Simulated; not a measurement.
C4H8OSi, SMILES OCCC#C[SiH3]. Atoms are numbered in the order given.

```xyz
14

O     -3.5313     0.3461     0.5676
C     -2.2742    -0.0915     0.1441
C     -1.1547     0.8547     0.5960
C      0.1704     0.3925     0.2213
C      1.2643    -0.0296    -0.1137
Si     2.9099    -0.6528    -0.6050
H     -3.7565     1.1437     0.0779
H     -2.1097    -1.0824     0.5938
H     -2.2178    -0.2266    -0.9534
H     -1.3256     1.8571     0.1629
H     -1.2191     0.9741     1.6907
H      3.8651    -0.5262     0.5353
H      2.8111    -2.0892    -0.9998
H      3.4289     0.1337    -1.7630
```
Charge 0, spin multiplicity 1.

Coordinates come from a PBE0-D3(BJ)/def2-SVP optimisation. The structure was generated by enumeration, and PubChem lists no compound with its InChIKey, so it may never have been made. Other conformers were not sampled.

Two levels are set side by side: PBE-D3(BJ)/def2-SVP and PBE0-D3(BJ)/def2-SVP. Each level has its own optimised geometry; the coordinates shown are those of the second. Differences are taken from unrounded values.

```json
[
 {"quantity": "mean bond length (Å)", "PBE0-D3(BJ)": "1.330", "PBE-D3(BJ)": "1.340", "PBE-D3(BJ) minus PBE0-D3(BJ)": "0.010"},
 {"quantity": "bond O1–C2 (Å)", "PBE0-D3(BJ)": "1.397", "PBE-D3(BJ)": "1.410", "PBE-D3(BJ) minus PBE0-D3(BJ)": "0.013"},
 {"quantity": "bond C2–C3 (Å)", "PBE0-D3(BJ)": "1.534", "PBE-D3(BJ)": "1.548", "PBE-D3(BJ) minus PBE0-D3(BJ)": "0.014"},
 {"quantity": "bond C3–C4 (Å)", "PBE0-D3(BJ)": "1.453", "PBE-D3(BJ)": "1.455", "PBE-D3(BJ) minus PBE0-D3(BJ)": "0.003"},
 {"quantity": "bond C4–C5 (Å)", "PBE0-D3(BJ)": "1.219", "PBE-D3(BJ)": "1.232", "PBE-D3(BJ) minus PBE0-D3(BJ)": "0.013"},
 {"quantity": "bond C5–Si6 (Å)", "PBE0-D3(BJ)": "1.827", "PBE-D3(BJ)": "1.830", "PBE-D3(BJ) minus PBE0-D3(BJ)": "0.003"},
 {"quantity": "bond O1–H7 (Å)", "PBE0-D3(BJ)": "0.963", "PBE-D3(BJ)": "0.975", "PBE-D3(BJ) minus PBE0-D3(BJ)": "0.012"},
 {"quantity": "bond C2–H8 (Å)", "PBE0-D3(BJ)": "1.101", "PBE-D3(BJ)": "1.109", "PBE-D3(BJ) minus PBE0-D3(BJ)": "0.009"},
 {"quantity": "bond C2–H9 (Å)", "PBE0-D3(BJ)": "1.107", "PBE-D3(BJ)": "1.117", "PBE-D3(BJ) minus PBE0-D3(BJ)": "0.010"},
 {"quantity": "bond C3–H10 (Å)", "PBE0-D3(BJ)": "1.105", "PBE-D3(BJ)": "1.114", "PBE-D3(BJ) minus PBE0-D3(BJ)": "0.009"},
 {"quantity": "bond C3–H11 (Å)", "PBE0-D3(BJ)": "1.103", "PBE-D3(BJ)": "1.112", "PBE-D3(BJ) minus PBE0-D3(BJ)": "0.009"},
 {"quantity": "bond Si6–H12 (Å)", "PBE0-D3(BJ)": "1.493", "PBE-D3(BJ)": "1.504", "PBE-D3(BJ) minus PBE0-D3(BJ)": "0.011"},
 {"quantity": "bond Si6–H13 (Å)", "PBE0-D3(BJ)": "1.493", "PBE-D3(BJ)": "1.504", "PBE-D3(BJ) minus PBE0-D3(BJ)": "0.011"},
 {"quantity": "bond Si6–H14 (Å)", "PBE0-D3(BJ)": "1.493", "PBE-D3(BJ)": "1.504", "PBE-D3(BJ) minus PBE0-D3(BJ)": "0.011"}
]
```

GGA bonds tend to be longer and softer than those of functionals with exact exchange. Differences between two approximate levels are no errors against the true value.
